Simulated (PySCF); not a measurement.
The numbers are results of B3LYP-D3(BJ)/def2-TZVP in PySCF, not measurements. Gas-phase values, no solvent. B3LYP has the VWN-RPA correlation part, as in Gaussian. Excitations are Tamm–Dancoff values on a coarser integration grid. The basis has no diffuse functions, so Rydberg states are missing or too high.

Reference species (SMILES): `C1=CC=C(Cl)[SiH2]1` (neutral, multiplicity 1).

The dipole moment is 1.66 D. The S1–T1 gap (TDA) is 1.76 eV and the HOMO–LUMO gap is 4.52 eV.

Changed species: `Cl[SiH]1C=CC=C1`.

**Question.** What does the change do to the dipole moment, S1–T1 gap (TDA) and HOMO–LUMO gap?

**Answer.** the dipole moment rises by 0.38 D, to 2.04 D; the S1–T1 gap (TDA) decreases by 0.04 eV, to 1.72 eV; the HOMO–LUMO gap increases by 0.18 eV, to 4.70 eV.
